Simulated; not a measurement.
`O[SiH](Cl)[Si](O)(O)O` + `BC` → `CB[SiH](O)Cl` + `O[SiH](O)O`  (formal exchange of groups at the Si–Si bond)

Calculated with an electronic-structure code (gas phase, PBE0-D4/def2-TZVP geometries, no zero-point term in ΔE). CCSD(T)/CBS adds triple-zeta CCSD(T) − MP2 to the extrapolated MP2 energy (def2 sets, frozen cores). This one scheme is used for every species. Each species was taken in one conformer, which may not be the lowest.

```csv
level,ΔE (kJ/mol)
CCSD/def2-TZVPP,1.7
HF/CBS(def2),1.3
MP2/CBS(def2),3.7
CCSD/CBS(def2),2.9
```

(1) What does CCSD(T)/CBS give? (Estimate.)

Largest T1 diagnostic among the species: 0.012.

## Answers

(1) The calculation gave: +3.6 kJ/mol. The listed levels differ from it by -1.9, -2.3, 0.1, -0.7 kJ/mol.

The D4 term adds +6.3 kJ/mol with B3LYP and +3.6 kJ/mol with PBE0; it sums over pairs of atoms, weighted by their polarisabilities, and B3LYP, whose exchange is more repulsive, gets the larger term.

B3LYP here is the variant with VWN-RPA as its local correlation; programs differ in this.

CCSD(T)/CBS has its own doubt, a few kJ/mol and more with outer-core shells, so smaller differences from it don't rank the levels.

Wall-clock times of runs on species here: PBE0-D4/def2-TZVP vibrational analysis (2 runs), 38 to 90 s each. They ran on 2 threads (processor not recorded). Development build of the program.
